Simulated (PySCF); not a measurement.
Isomers of C4H8O3S, one GFN2-xTB conformer each. Single-point energies are computed at PBE0/pcSseg-1 (PySCF, gas phase, no added dispersion term), electronic only.

| SMILES | GFN2-xTB relative energy (kJ/mol) |
| --- | --- |
| C=C(OC)S(C)(=O)=O | 216.0 |
| C[C@@H]1CCOS1(=O)=O | 0.0 |
| C/C=C/CS(=O)(=O)O | 108.7 |
| C[C+](C)CS(=O)(=O)[O-] | 132.9 |
| C[S@](=O)CCC(=O)O | 82.8 |

Conformers: `[CH2:1]=[C:2]([O:3][CH3:4])[S:5]([CH3:6])(=[O:7])=[O:8]` with C1–C2–O3–C4 6°, C1–C2–S5–C6 135°; `[CH3:1][C@@H:2]1[CH2:3][CH2:4][O:5][S:6]1(=[O:7])=[O:8]` with C1–C2–C3–C4 -137°, C2–C3–C4–O5 44°, C3–C4–O5–S6 -50°, C4–O5–S6–O7 152°; `[CH3:1]/[CH:2]=[CH:3]/[CH2:4][S:5](=[O:6])(=[O:7])[OH:8]` with C2–C3–C4–S5 -103°, C3–C4–S5–O6 72°, C4–S5–O8–H -125°; `[CH3:1][C+:2]([CH3:3])[CH2:4][S:5](=[O:6])(=[O:7])[O-:8]` with C1–C2–C4–S5 -85°; `[CH3:1][S@:2](=[O:3])[CH2:4][CH2:5][C:6](=[O:7])[OH:8]` with C1–S2–C4–C5 151°, S2–C4–C5–C6 58°, C4–C5–C6–O7 -10°, C5–C6–O8–H 177°.

Task: What does PBE0/pcSseg-1 give for the same structures?

Result: 
```tsv
SMILES	PBE0/pcSseg-1 E (Eh)	PBE0/pcSseg-1 (kJ/mol)	GFN2-xTB (kJ/mol)	point group
C[S@](=O)CCC(=O)O	-780.45213	0.0	82.8	C1
C[C@@H]1CCOS1(=O)=O	-780.41757	90.7	0.0	C1
C/C=C/CS(=O)(=O)O	-780.40108	134.0	108.7	C1
C=C(OC)S(C)(=O)=O	-780.37386	205.5	216.0	C1
C[C+](C)CS(=O)(=O)[O-]	-780.36418	230.9	132.9	Cs
```

GFN2-xTB puts C[C@@H]1CCOS1(=O)=O lowest instead; measured from each level's own lowest isomer, the values differ by up to 98.0 kJ/mol (C[C+](C)CS(=O)(=O)[O-]: 132.9 against 230.9). As drawn, the lowest has an O–H bond, which the highest lacks.

Task: Which frontier levels, dipoles and rotational constants go with these structures?

Result: 
```csv
SMILES,"HOMO (eV, PBE0/pcSseg-1)",LUMO (eV),dipole (D),"A, B, C (MHz)"
C[S@](=O)CCC(=O)O,-6.43,0.14,3.31,"4005, 1021, 978.2"
C[C@@H]1CCOS1(=O)=O,-8.62,0.91,5.64,"2349, 2110, 1475"
C/C=C/CS(=O)(=O)O,-7.66,-0.30,3.47,"3958, 931.7, 923.1"
C=C(OC)S(C)(=O)=O,-7.58,-0.30,5.45,"2930, 1325, 1147"
C[C+](C)CS(=O)(=O)[O-],-8.01,-3.15,6.43,"2962, 1466, 1316"
```

Run times: 5 timed runs behind this (PBE0/pcSseg-1 NMR shielding; inputs of 16 atoms) needed 24 to 46 s of wall time each (median 26 s), on one thread of various AMD EPYC and Arm Neoverse processors (where recorded). Some hosts were shared with other jobs.
